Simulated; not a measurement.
Reaction (formal exchange of groups at a C–N bond): `CBNCF` + `C=C=C` → `C=C=CCF` + `CBN`

Calculated with an electronic-structure code (gas phase, PBE0-D4/def2-TZVP geometries, no zero-point term in ΔE). CCSD(T)/CBS adds triple-zeta CCSD(T) − MP2 to the extrapolated MP2 energy (def2 sets, frozen cores). This one scheme is used for every species. DFT in def2-TZVPP. One conformer a species, not always the lowest.

| level | ΔE (eV) |
| --- | --- |
| r2SCAN-D4 | -0.09 |
| B2PLYP | -0.10 |
| SCS-MP2/def2-TZVPP | -0.11 |
| SCS-MP2/def2-QZVPP | -0.12 |

Q: What does CCSD(T)/CBS give? (An estimate is asked.)

A: Computed: -0.11 eV. The listed levels differ from it by 0.02, 0.01, 0.00, -0.01 eV.

Largest T1 diagnostic among the species: 0.012.

CCSD(T)/CBS has its own doubt, a few kJ/mol and more with outer-core shells, so smaller differences from it don't rank the levels.

Wall time of a run on species here: CCSD(T)/def2-QZVPP single point, 1.9 min. It ran on 4 threads of Arm Neoverse V1. Shared host; development build.
